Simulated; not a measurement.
`c1sc(-c2sc(-c3sc(-c4sc(-c5sc(-c6sc(-c7sc(-c8scc9c8OCCO9)c8c7OCCO8)c7c6OCCO7)c6c5OCCO6)c5c4OCCO5)c4c3OCCO4)c3c2OCCO3)c2c1OCCO2`. The state is a singlet with charge 0. Geometry PBE-D4/def2-SVP; atoms count from 1.

Cartesian coordinates in Å:
```
C 10.302 1.992 9.534
S 9.188 0.695 9.842
C 8.392 0.900 8.285
C 7.306 0.068 7.852
S 6.559 0.232 6.268
C 5.423 -1.080 6.570
C 4.440 -1.434 5.585
S 3.738 -0.204 4.537
C 2.725 -1.374 3.696
C 1.855 -1.011 2.620
S 0.822 -2.182 1.800
C 0.160 -0.959 0.715
C -0.790 -1.271 -0.307
S -1.366 -0.079 -1.468
C -2.397 -1.248 -2.292
C -3.211 -0.841 -3.400
S -3.849 0.800 -3.483
C -4.612 0.520 -5.045
C -5.359 1.529 -5.732
S -6.177 1.225 -7.264
C -6.810 2.868 -7.344
C -7.607 3.333 -8.443
S -8.191 4.989 -8.561
C -8.966 4.693 -10.088
C -8.790 3.385 -10.496
C -8.022 2.615 -9.565
O -7.723 1.294 -9.762
C -7.923 0.897 -11.120
C -9.252 1.424 -11.648
O -9.276 2.852 -11.658
C -6.393 3.592 -6.226
C -5.582 2.848 -5.329
O -5.073 3.379 -4.176
C -5.732 4.592 -3.808
C -5.899 5.509 -5.015
O -6.728 4.900 -6.009
C -4.388 -0.801 -5.440
C -3.598 -1.563 -4.533
O -3.221 -2.849 -4.794
C -3.413 -3.201 -6.163
C -4.774 -2.734 -6.665
O -4.865 -1.309 -6.617
C -2.277 -2.502 -1.687
C -1.371 -2.511 -0.588
O -1.109 -3.633 0.148
C -1.562 -4.821 -0.502
C -2.967 -4.625 -1.058
O -2.987 -3.608 -2.058
C 0.727 0.286 1.002
C 1.670 0.257 2.061
O 2.334 1.372 2.493
C 1.721 2.576 2.025
C 1.367 2.468 0.545
O 0.409 1.430 0.324
C 2.927 -2.643 4.245
C 3.893 -2.684 5.290
O 4.274 -3.851 5.885
C 3.330 -4.897 5.665
C 2.919 -4.965 4.198
O 2.272 -3.756 3.795
C 5.639 -1.618 7.841
C 6.701 -0.980 8.547
O 7.077 -1.344 9.810
C 6.539 -2.613 10.187
C 5.066 -2.704 9.809
O 4.889 -2.616 8.395
C 8.999 1.946 7.589
C 10.080 2.563 8.295
O 10.798 3.600 7.767
C 10.134 4.205 6.656
C 9.588 3.152 5.698
O 8.600 2.345 6.343
H 11.058 2.275 10.273
H -9.516 5.486 -10.606
H -7.905 -0.210 -11.133
H -7.088 1.277 -11.753
H -9.416 1.095 -12.693
H -10.085 1.032 -11.017
H -5.104 5.073 -3.033
H -6.731 4.363 -3.369
H -6.395 6.456 -4.724
H -4.900 5.745 -5.449
H -2.609 -2.749 -6.791
H -3.329 -4.304 -6.221
H -4.929 -3.027 -7.722
H -5.581 -3.187 -6.044
H -1.545 -5.626 0.259
H -0.864 -5.093 -1.328
H -3.662 -4.359 -0.227
H -3.332 -5.552 -1.542
H 2.451 3.391 2.197
H 0.801 2.787 2.617
H 2.289 2.265 -0.048
H 0.908 3.408 0.181
H 2.428 -4.736 6.301
H 3.821 -5.840 5.978
H 3.819 -5.143 3.564
H 2.195 -5.786 4.027
H 6.674 -2.703 11.282
H 7.108 -3.430 9.686
H 4.500 -1.888 10.316
H 4.640 -3.677 10.122
H 10.883 4.844 6.147
H 9.300 4.851 7.015
H 9.091 3.628 4.830
H 10.420 2.510 5.328
```

Single mean-field runs in def2-SVP are fitted with def2-universal-jkfit.

(1) Estimate the Mulliken populations of the heavy atoms from the PBE0/def2-SVP orbitals of the program.

(2) And the Mayer bond orders between heavy atoms (over 0.3, the first 40 of 87)?

Results:

(1) 
| atom | charge (e) |
| --- | --- |
| C1 | -0.18 |
| S2 | 0.14 |
| C3 | -0.15 |
| C4 | -0.14 |
| S5 | 0.18 |
| C6 | -0.19 |
| C7 | -0.19 |
| S8 | 0.18 |
| C9 | -0.14 |
| C10 | -0.14 |
| S11 | 0.20 |
| C12 | -0.14 |
| C13 | -0.14 |
| S14 | 0.17 |
| C15 | -0.19 |
| C16 | -0.19 |
| S17 | 0.17 |
| C18 | -0.14 |
| C19 | -0.14 |
| S20 | 0.20 |
| C21 | -0.15 |
| C22 | -0.16 |
| S23 | 0.14 |
| C24 | -0.18 |
| C25 | 0.20 |
| C26 | 0.14 |
| O27 | -0.36 |
| C28 | 0.13 |
| C29 | 0.13 |
| O30 | -0.35 |
| C31 | 0.15 |
| C32 | 0.15 |
| O33 | -0.36 |
| C34 | 0.13 |
| C35 | 0.13 |
| O36 | -0.36 |
| C37 | 0.12 |
| C38 | 0.22 |
| O39 | -0.34 |
| C40 | 0.13 |
| C41 | 0.13 |
| O42 | -0.36 |
| C43 | 0.22 |
| C44 | 0.12 |
| O45 | -0.36 |
| C46 | 0.13 |
| C47 | 0.13 |
| O48 | -0.34 |
| C49 | 0.15 |
| C50 | 0.15 |
| O51 | -0.36 |
| C52 | 0.13 |
| C53 | 0.13 |
| O54 | -0.36 |
| C55 | 0.12 |
| C56 | 0.22 |
| O57 | -0.34 |
| C58 | 0.13 |
| C59 | 0.13 |
| O60 | -0.36 |
| C61 | 0.23 |
| C62 | 0.11 |
| O63 | -0.36 |
| C64 | 0.13 |
| C65 | 0.13 |
| O66 | -0.34 |
| C67 | 0.14 |
| C68 | 0.20 |
| O69 | -0.35 |
| C70 | 0.13 |
| C71 | 0.13 |
| O72 | -0.36 |
Mulliken values depend strongly on the basis.

(2) C1–S2 1.11 (1.74 Å); C1–C68 1.52 (1.38 Å); S2–C3 1.13 (1.76 Å); C3–C4 1.22 (1.43 Å); C3–C67 1.45 (1.40 Å); C4–S5 1.10 (1.76 Å); C4–C62 1.46 (1.40 Å); S5–C6 1.09 (1.76 Å); C6–C7 1.12 (1.44 Å); C6–C61 1.48 (1.40 Å); C7–S8 1.09 (1.76 Å); C7–C56 1.48 (1.40 Å); S8–C9 1.09 (1.76 Å); C9–C10 1.24 (1.43 Å); C9–C55 1.44 (1.40 Å); C10–S11 1.08 (1.76 Å); C10–C50 1.44 (1.40 Å); S11–C12 1.08 (1.76 Å); C12–C13 1.24 (1.43 Å); C12–C49 1.43 (1.40 Å); C13–S14 1.09 (1.76 Å); C13–C44 1.44 (1.40 Å); S14–C15 1.09 (1.76 Å); C15–C16 1.13 (1.43 Å); C15–C43 1.48 (1.40 Å); C16–S17 1.09 (1.76 Å); C16–C38 1.48 (1.40 Å); S17–C18 1.09 (1.76 Å); C18–C19 1.24 (1.43 Å); C18–C37 1.45 (1.40 Å); C19–S20 1.08 (1.76 Å); C19–C32 1.44 (1.40 Å); S20–C21 1.08 (1.76 Å); C21–C22 1.23 (1.43 Å); C21–C31 1.45 (1.40 Å); C22–S23 1.13 (1.76 Å); C22–C26 1.44 (1.40 Å); S23–C24 1.11 (1.74 Å); C24–C25 1.52 (1.38 Å); C25–C26 1.19 (1.43 Å).
